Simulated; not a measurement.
## Nudged elastic band run: BrGe₂H₇

input.yaml

```yaml
crystal:
  periodic: [false, false, false]
  atoms:
    - { symbol: Ge, position_ang: [0.292726, -0.013758, 0.13016] }
    - { symbol: Ge, position_ang: [0.300315, 0.010943, 2.5707] }
    - { symbol: H, position_ang: [-1.055093, -0.489311, 3.127222] }
    - { symbol: H, position_ang: [1.396692, -0.916847, 3.134767] }
    - { symbol: H, position_ang: [0.528699, 1.435694, 3.115822] }
    - { symbol: H, position_ang: [1.750698, -0.029234, -0.378608] }
    - { symbol: H, position_ang: [-0.414185, 1.238785, -0.419954] }
    - { symbol: H, position_ang: [-0.424548, -1.276254, -0.386655] }
    - { symbol: Br, position_ang: [-3.654033, 0.234507, 1.022371] }
    - { symbol: H, position_ang: [-2.823872, -0.194525, 2.106576] }
basis:
  gaussian: { orbitals: def2-SVP }
hamiltonian:
  xc: b3lyp
  dispersion: d4
neb:
  order_check: false
  images: 7
  f_tol: 0.05
  max_iterations: 60
  final_atoms:
    - { symbol: Ge, position_ang: [-0.4938098, 0.22940256, -0.68105662] }
    - { symbol: Ge, position_ang: [-0.15937517, -0.29880324, 3.44049755] }
    - { symbol: H, position_ang: [-0.48552672, -0.68003349, 4.89654919] }
    - { symbol: H, position_ang: [1.08113768, -1.08627634, 2.97449369] }
    - { symbol: H, position_ang: [0.1354859, 1.20970188, 3.35450723] }
    - { symbol: H, position_ang: [0.5358541, 0.87797368, 0.25771837] }
    - { symbol: H, position_ang: [-0.22501239, 0.59999499, -2.14901674] }
    - { symbol: H, position_ang: [-0.54710018, -1.2942194, -0.48675669] }
    - { symbol: Br, position_ang: [-2.59017123, 1.08496944, -0.11925208] }
    - { symbol: H, position_ang: [-1.35408318, -0.64271008, 2.53471711] }
  initial_path:
    images:
      - { positions_ang: [[0.292726, -0.013758, 0.13016], [0.300315, 0.010943, 2.5707], [-1.055093, -0.489311, 3.127222], [1.396692, -0.916847, 3.134767], [0.528699, 1.435694, 3.115822], [1.750698, -0.029234, -0.378608], [-0.414185, 1.238785, -0.419954], [-0.424548, -1.276254, -0.386655], [-3.654033, 0.234507, 1.022371], [-2.823872, -0.194525, 2.106576]] }
      - { positions_ang: [[0.22123644, -0.0103079, 0.09811949], [0.22360762, 0.00831324, 2.61601646], [-1.14245673, -0.47501083, 3.16108636], [1.31338064, -0.93558151, 3.16974461], [0.47506445, 1.43311615, 3.15454726], [1.68073442, -0.02172178, -0.41074018], [-0.49100376, 1.24517598, -0.4444407], [-0.4984112, -1.27350315, -0.41937695], [-3.38042828, 0.17555042, 0.97703138], [-2.50432459, -0.14603062, 2.12041326]] }
      - { positions_ang: [[0.14974688, -0.00685781, 0.06607898], [0.14690024, 0.00568347, 2.66133293], [-1.22982046, -0.46071066, 3.19495072], [1.23006928, -0.95431602, 3.20472223], [0.42142989, 1.4305383, 3.19327252], [1.61077083, -0.01420955, -0.44287236], [-0.56782251, 1.25156697, -0.46892741], [-0.57227439, -1.27075231, -0.45209889], [-3.10682356, 0.11659384, 0.93169176], [-2.18477719, -0.09753623, 2.13425052]] }
      - { positions_ang: [[0.07825732, -0.00340771, 0.03403847], [0.07019285, 0.00305371, 2.70664939], [-1.31718419, -0.4464105, 3.22881508], [1.14675792, -0.97305052, 3.23969984], [0.36779534, 1.42796045, 3.23199778], [1.54080725, -0.00669733, -0.47500454], [-0.64464127, 1.25795795, -0.49341411], [-0.64613759, -1.26800146, -0.48482084], [-2.83321885, 0.05763726, 0.88635214], [-1.86522978, -0.04904185, 2.14808778]] }
      - { positions_ang: [[0.00676775, 4.238e-05, 0.00199796], [-0.00651453, 0.00042394, 2.75196586], [-1.40454792, -0.43211033, 3.26267944], [1.06344656, -0.99178503, 3.27467745], [0.31416078, 1.4253826, 3.27072304], [1.47084367, 0.0008149, -0.50713672], [-0.72146002, 1.26434893, -0.51790081], [-0.72000079, -1.26525062, -0.51754278], [-2.55961413, -0.00131932, 0.84101252], [-1.54568237, -0.00054746, 2.16192505]] }
      - { positions_ang: [[-0.11837663, 0.05738243, -0.16876569], [-0.04472969, -0.07438285, 2.92409878], [-1.17479262, -0.49409112, 3.67114688], [1.06786934, -1.01540786, 3.19963151], [0.26949206, 1.37146242, 3.29166909], [1.23709628, 0.22010459, -0.31592295], [-0.59734811, 1.09826045, -0.92567979], [-0.67677564, -1.27249281, -0.50984626], [-2.5672534, 0.27025287, 0.60094637], [-1.49778258, -0.16108812, 2.25512306]] }
      - { positions_ang: [[-0.24352102, 0.11472247, -0.33952933], [-0.08294485, -0.14918965, 3.09623171], [-0.94503732, -0.55607191, 4.07961432], [1.07229212, -1.03903069, 3.12458557], [0.22482334, 1.31754224, 3.31261513], [1.00334888, 0.43939429, -0.12470917], [-0.4732362, 0.93217196, -1.33345878], [-0.63355049, -1.27973501, -0.50214974], [-2.57489268, 0.54182506, 0.36088022], [-1.44988278, -0.32162877, 2.34832108]] }
      - { positions_ang: [[-0.36866541, 0.17206252, -0.51029298], [-0.12116001, -0.22399645, 3.26836463], [-0.71528202, -0.6180527, 4.48808175], [1.0767149, -1.06265351, 3.04953963], [0.18015462, 1.26362206, 3.33356118], [0.76960149, 0.65868399, 0.0665046], [-0.3491243, 0.76608347, -1.74123776], [-0.59032534, -1.28697721, -0.49445322], [-2.58253196, 0.81339725, 0.12081407], [-1.40198298, -0.48216942, 2.44151909]] }
      - { positions_ang: [[-0.4938098, 0.22940256, -0.68105662], [-0.15937517, -0.29880324, 3.44049755], [-0.48552672, -0.68003349, 4.89654919], [1.08113768, -1.08627634, 2.97449369], [0.1354859, 1.20970188, 3.35450723], [0.5358541, 0.87797368, 0.25771837], [-0.22501239, 0.59999499, -2.14901674], [-0.54710018, -1.2942194, -0.48675669], [-2.59017123, 1.08496944, -0.11925208], [-1.35408318, -0.64271008, 2.53471711]] }
```

Launched with:

```bash
$ dft run input.yaml --threads 4 --pin off --max-ram 5120MiB --backend cpu --events-out ev --progress --plain --runs-dir out
```

Output, in part (warnings, iteration lines, the closing report on the highest movable image, with atoms numbered from 0):

```
NEB end point (image 0): max|allowed force component| = 2.887e-2 eV/Å (the criterion of neb.relax_end_points is 1.000e-2)
NEB end point (image 8): max|allowed force component| = 1.429e-2 eV/Å (the criterion of neb.relax_end_points is 1.000e-2)
NEB iter   1: max|band force component| = 6.806e0 eV/Å  barrier→ = 4.4926 eV  barrier← = 4.9587 eV  Δτ_max = 0.2000 Å  (219 SCF iters)
NEB iter   2: max|band force component| = 2.341e0 eV/Å  barrier→ = 2.9707 eV  barrier← = 3.4368 eV  Δτ_max = 0.2000 Å  (192 SCF iters)
NEB iter   3: max|band force component| = 1.965e0 eV/Å  barrier→ = 2.3291 eV  barrier← = 2.7952 eV  Δτ_max = 0.2000 Å  (181 SCF iters)
NEB iter   4: max|band force component| = 1.715e0 eV/Å  barrier→ = 1.8758 eV  barrier← = 2.3420 eV  Δτ_max = 0.2000 Å  (186 SCF iters)
NEB iter   5: max|band force component| = 1.203e0 eV/Å  barrier→ = 2.2608 eV  barrier← = 2.7269 eV  Δτ_max = 0.2000 Å  (184 SCF iters)
NEB iter   6: max|band force component| = 1.834e0 eV/Å  barrier→ = 2.3957 eV  barrier← = 2.8619 eV  Δτ_max = 0.1019 Å  (192 SCF iters)
NEB iter   7: max|band force component| = 2.293e0 eV/Å  barrier→ = 2.0383 eV  barrier← = 2.5044 eV  Δτ_max = 0.0504 Å  (186 SCF iters)
NEB iter   8: max|band force component| = 1.943e0 eV/Å  barrier→ = 1.8066 eV  barrier← = 2.2728 eV  Δτ_max = 0.0996 Å  (177 SCF iters)
NEB iter   9: max|band force component| = 7.001e-1 eV/Å  barrier→ = 1.6923 eV  barrier← = 2.1584 eV  Δτ_max = 0.2000 Å  (175 SCF iters)
NEB iter  10: max|band force component| = 9.515e-1 eV/Å  barrier→ = 1.9257 eV  barrier← = 2.3918 eV  Δτ_max = 0.1003 Å  (168 SCF iters)
NEB iter  11: max|band force component| = 6.257e-1 eV/Å  barrier→ = 1.8835 eV  barrier← = 2.3496 eV  Δτ_max = 0.1007 Å  (171 SCF iters)
NEB iter  12: max|band force component| = 5.698e-1 eV/Å  barrier→ = 1.8156 eV  barrier← = 2.2817 eV  CI = image 3  Δτ_max = 0.1632 Å  (169 SCF iters)
NEB iter  13: max|band force component| = 3.163e-1 eV/Å  barrier→ = 1.8672 eV  barrier← = 2.3333 eV  CI = image 3  Δτ_max = 0.1536 Å  (171 SCF iters)
NEB iter  14: max|band force component| = 4.752e-1 eV/Å  barrier→ = 1.8454 eV  barrier← = 2.3115 eV  CI = image 3  Δτ_max = 0.0757 Å  (174 SCF iters)
NEB iter  15: max|band force component| = 1.929e-1 eV/Å  barrier→ = 1.8332 eV  barrier← = 2.2993 eV  CI = image 3  Δτ_max = 0.0672 Å  (169 SCF iters)
NEB iter  16: max|band force component| = 1.085e-1 eV/Å  barrier→ = 1.8305 eV  barrier← = 2.2966 eV  CI = image 3  Δτ_max = 0.1058 Å  (166 SCF iters)
NEB iter  17: max|band force component| = 1.548e-1 eV/Å  barrier→ = 1.8284 eV  barrier← = 2.2945 eV  CI = image 3  Δτ_max = 0.0531 Å  (168 SCF iters)
NEB iter  18: max|band force component| = 1.473e-1 eV/Å  barrier→ = 1.8267 eV  barrier← = 2.2928 eV  CI = image 3  Δτ_max = 0.0531 Å  (161 SCF iters)
NEB iter  19: max|band force component| = 1.133e-1 eV/Å  barrier→ = 1.8252 eV  barrier← = 2.2914 eV  CI = image 3  Δτ_max = 0.0530 Å  (168 SCF iters)
NEB iter  20: max|band force component| = 1.045e-1 eV/Å  barrier→ = 1.8244 eV  barrier← = 2.2906 eV  CI = image 3  Δτ_max = 0.0531 Å  (164 SCF iters)
NEB iter  21: max|band force component| = 9.782e-2 eV/Å  barrier→ = 1.8239 eV  barrier← = 2.2900 eV  CI = image 3  Δτ_max = 0.0531 Å  (163 SCF iters)
NEB iter  22: max|band force component| = 7.314e-2 eV/Å  barrier→ = 1.8236 eV  barrier← = 2.2897 eV  CI = image 3  Δτ_max = 0.0531 Å  (164 SCF iters)
NEB iter  23: max|band force component| = 4.431e-2 eV/Å  barrier→ = 1.8233 eV  barrier← = 2.2894 eV  CI = image 3  Δτ_max = 0.0000 Å  (341 SCF iters)
Total energy: -183175.98746484 eV, -6731.5933781892 hartree
Atom 0 at    -0.260170     0.042986     0.026969 Å, force     0.010492     0.003372    -0.004721 eV/Å
Atom 1 at    -0.051253    -0.014852     2.861382 Å, force    -0.010568    -0.000875     0.005885 eV/Å
Atom 2 at    -1.139849    -0.171967     3.932981 Å, force     0.002216     0.002236    -0.002402 eV/Å
Atom 3 at     0.943275    -1.187080     2.854992 Å, force     0.002364    -0.005760    -0.000314 eV/Å
Atom 4 at     0.666136     1.341935     2.942399 Å, force     0.006645     0.005772     0.000353 eV/Å
Atom 5 at     1.265816     0.147862     0.344098 Å, force    -0.003186    -0.000542    -0.000149 eV/Å
Atom 6 at    -0.700136     1.356366    -0.614618 Å, force    -0.003038     0.002034     0.000037 eV/Å
Atom 7 at    -0.512909    -1.294306    -0.664279 Å, force    -0.000162    -0.003587    -0.003735 eV/Å
Atom 8 at    -3.093827    -0.153271     0.806187 Å, force    -0.002107    -0.002384    -0.000544 eV/Å
Atom 9 at    -1.219684    -0.067674     1.532290 Å, force    -0.002656    -0.000267     0.005591 eV/Å
Dipole moment:     1.071600     0.060039     0.174060 e Å
```

It converged. Neighbouring images differ by up to 1.3 eV, so the band resolves the path poorly. A vibrational analysis at the climbing image gives one clearly imaginary mode, 740i cm⁻¹: a first-order saddle point. The orbitals stay closed-shell, which can raise the energy where a bond breaks towards radicals; this wasn't checked here.

Final band (atoms are numbered from 1 in the order of the input):

| image | path coordinate (Å) | energy (eV) | Ge1–Ge2 (Å) | Br9–H10 (Å) | Ge1–Br9 (Å) |
| --- | --- | --- | --- | --- | --- |
| 0 | 0.00 | 0.00 | 2.44 | 1.43 | 4.05 |
| 1 | 0.98 | 0.04 | 2.45 | 1.43 | 3.87 |
| 2 | 1.95 | 0.49 | 2.52 | 1.47 | 3.38 |
| 3 | 2.93 | 1.82 | 2.84 | 2.01 | 2.95 |
| 4 | 3.90 | 0.78 | 3.33 | 2.33 | 2.48 |
| 5 | 4.88 | -0.17 | 3.85 | 2.54 | 2.35 |
| 6 | 5.86 | -0.44 | 4.29 | 3.01 | 2.33 |
| 7 | 6.84 | -0.46 | 4.34 | 3.33 | 2.33 |
| 8 | 7.81 | -0.47 | 4.17 | 3.40 | 2.33 |

Run time: 7.3 min on 4 threads of Arm Neoverse V1, on a shared host, peak memory 0.43 GiB.
